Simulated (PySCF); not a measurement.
1,2,2-trisilylethylsilane (C₂H₁₄Si₄), SMILES [SiH3]C([SiH3])C([SiH3])[SiH3]. Atoms are numbered in the order given.

```xyz
20

Si    -0.7236     2.1278     0.9111
C      0.3960     0.6710     0.4745
Si     1.3638     1.0599    -1.1012
C     -0.3960    -0.6710     0.4745
Si     0.7236    -2.1278     0.9111
Si    -1.3638    -1.0599    -1.1012
H      0.0818     3.3763     1.0559
H     -1.7562     2.3438    -0.1433
H     -1.4189     1.8394     2.2019
H      1.1540     0.6622     1.2832
H      2.2043     2.2674    -0.8526
H      0.4213     1.3581    -2.2200
H      2.2449    -0.0713    -1.5102
H     -1.1540    -0.6622     1.2832
H     -0.0818    -3.3763     1.0559
H      1.4189    -1.8394     2.2019
H      1.7562    -2.3438    -0.1433
H     -0.4213    -1.3581    -2.2200
H     -2.2449     0.0713    -1.5102
H     -2.2043    -2.2674    -0.8526
```

Geometry: ωB97X-D3(BJ)/def2-SVP. The values are those of a single conformer.

Level of theory: M06-2X/def2-TZVP run with PySCF.

Atomic charges (e):

```json
[
 {"atom": "Si1", "meta-Löwdin": "?", "IAO": "0.64"},
 {"atom": "C2", "meta-Löwdin": "?", "IAO": "-0.66"},
 {"atom": "Si3", "meta-Löwdin": "?", "IAO": "0.62"},
 {"atom": "C4", "meta-Löwdin": "?", "IAO": "-0.66"},
 {"atom": "Si5", "meta-Löwdin": "?", "IAO": "0.64"},
 {"atom": "Si6", "meta-Löwdin": "?", "IAO": "0.62"},
 {"atom": "H7", "meta-Löwdin": "?", "IAO": "-0.12"},
 {"atom": "H8", "meta-Löwdin": "?", "IAO": "-0.13"},
 {"atom": "H9", "meta-Löwdin": "?", "IAO": "-0.13"},
 {"atom": "H10", "meta-Löwdin": "?", "IAO": "0.14"},
 {"atom": "H11", "meta-Löwdin": "?", "IAO": "-0.12"},
 {"atom": "H12", "meta-Löwdin": "?", "IAO": "-0.13"},
 {"atom": "H13", "meta-Löwdin": "?", "IAO": "-0.12"},
 {"atom": "H14", "meta-Löwdin": "?", "IAO": "0.14"},
 {"atom": "H15", "meta-Löwdin": "?", "IAO": "-0.12"},
 {"atom": "H16", "meta-Löwdin": "?", "IAO": "-0.13"},
 {"atom": "H17", "meta-Löwdin": "?", "IAO": "-0.13"},
 {"atom": "H18", "meta-Löwdin": "?", "IAO": "-0.13"},
 {"atom": "H19", "meta-Löwdin": "?", "IAO": "-0.12"},
 {"atom": "H20", "meta-Löwdin": "?", "IAO": "-0.12"}
]
```

**Question.** What belongs in the gaps? (The exact figures need the calculation; the answer reports its results.)

**Answer.** 
- Si1, meta-Löwdin: 0.50
- C2, meta-Löwdin: -0.53
- Si3, meta-Löwdin: 0.48
- C4, meta-Löwdin: -0.53
- Si5, meta-Löwdin: 0.50
- Si6, meta-Löwdin: 0.48
- H7, meta-Löwdin: -0.10
- H8, meta-Löwdin: -0.10
- H9, meta-Löwdin: -0.10
- H10, meta-Löwdin: 0.12
- H11, meta-Löwdin: -0.09
- H12, meta-Löwdin: -0.10
- H13, meta-Löwdin: -0.09
- H14, meta-Löwdin: 0.12
- H15, meta-Löwdin: -0.10
- H16, meta-Löwdin: -0.10
- H17, meta-Löwdin: -0.10
- H18, meta-Löwdin: -0.10
- H19, meta-Löwdin: -0.09
- H20, meta-Löwdin: -0.09

**Question.** Give the Mayer and Wiberg (Löwdin basis) orders of the bonds. (An estimate is asked for; the answer gives what the named calculation found.)

**Answer.** 
| bond | Mayer | Wiberg |
|---|---|---|
| Si1–C2 | 0.97 | 1.11 |
| C2–Si3 | 0.96 | 1.12 |
| C2–C4 | 0.85 | 1.18 |
| C4–Si5 | 0.97 | 1.11 |
| C4–Si6 | 0.96 | 1.12 |
| Si1–H7 | 0.96 | 0.94 |
| Si1–H8 | 0.96 | 0.94 |
| Si1–H9 | 0.96 | 0.94 |
| C2–H10 | 0.91 | 0.77 |
| Si3–H11 | 0.97 | 0.94 |
| Si3–H12 | 0.95 | 0.93 |
| Si3–H13 | 0.97 | 0.94 |
| C4–H14 | 0.91 | 0.77 |
| Si5–H15 | 0.96 | 0.94 |
| Si5–H16 | 0.96 | 0.94 |
| Si5–H17 | 0.96 | 0.94 |
| Si6–H18 | 0.95 | 0.93 |
| Si6–H19 | 0.97 | 0.94 |
| Si6–H20 | 0.97 | 0.94 |
